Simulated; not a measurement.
The gradient vanishes at this geometry of Ga2Cl4.

```xyz
6

Ga    -0.2745    -0.3574    -1.1504
Ga    -0.2745    -0.3574     1.1504
Cl    -0.2844    -0.3704    -3.2572
Cl    -0.2844    -0.3704     3.2572
Cl     1.8799    -0.2865     0.0000
Cl    -0.7623     1.7422     0.0000
```
Charge 0, spin multiplicity 1.

Task: Is this stationary point a minimum or a saddle point for PBE0-D3(BJ)/def2-TZVP, restricted? Give the evidence from the Hessian.

Result: Saddle of order 2, 107i, 66i cm⁻¹. Modes (cm⁻¹): 107i, 66i, 69, 75, 109, 130, 149, 222, 293, 314, 441, 500. The lowest imaginary mode moves mainly Ga1 and Ga2; the terminal Cl3 and Cl4 move less, by equal amounts. Stepping along it and relaxing lowers the energy by 0.65 eV: the atoms rearrange to a network that is three-dimensional, 5 bonds (4 Cl with 1 neighbour, 1 Ga with 2 neighbours, 1 Ga with 4 neighbours), and the point group is then C3v (very flat minimum (lowest mode 19 cm⁻¹; its symmetry is not resolved)). The finite-difference Hessian keeps the D3 coordination weights fixed. Another start of this set ends 0.245 eV lower than the final point ([Cl][Ga]([Cl])[Ga]([Cl])[Cl]; D2d).
